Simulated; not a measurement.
The mean radii <r> (bohr) of the occupied orbitals of an atom or ion are listed with their occupations. Method: scalar-relativistic Kohn-Sham, LDA (Slater exchange, Perdew-Wang correlation), spin-polarised, spherical densities, point nucleus; computed with a radial shooting solver on a logarithmic mesh with Libxc functionals.

orbital  occ.      <r>
1s up       1  0.01045
1s down     1  0.01045
2s up       1  0.04389
2s down     1  0.04389
2p up       3  0.04360
2p down     3  0.04360
3s up       1   0.1143
3s down     1   0.1143
3p up       3   0.1232
3p down     3   0.1232
3d up       5   0.1133
3d down     5   0.1133
4s up       1   0.2443
4s down     1   0.2443
4p up       3   0.2722
4p down     3   0.2722
4d up       5   0.2810
4d down     5   0.2810
4f up       7   0.2680
4f down     7   0.2680
5s up       1   0.4857
5s down     1   0.4857
5p up       3   0.5601
5p down     3   0.5600
5d up       5   0.6372
5d down     5   0.6367
6s up       1    1.023
6s down     1    1.017
6p up       3    1.292
6p down     3    1.279
5f up       7   0.8039
5f down     7   0.7978
7s up       1    2.451
6d up       5    1.882

Name the element and its charge. Open shells, if any, are filled with parallel spins first.

Answer. Z = 108, hassium, charge +2: Hs2+ in [Rn] 5f14 6d5 7s1. The 1s radius gives Z: for a bare nucleus <r> = (2 gamma + 1)/(2Z) with gamma = sqrt(1 - (Z/c)^2), 0.01033 bohr for Z = 108, and screening makes it slightly larger (0.01045 here). The occupations add up to 106, and the charge is Z minus that.

Cost: the calculation behind this took 0.49 s of wall time on one thread of Arm Neoverse N1. The host was shared, so the time is rough.
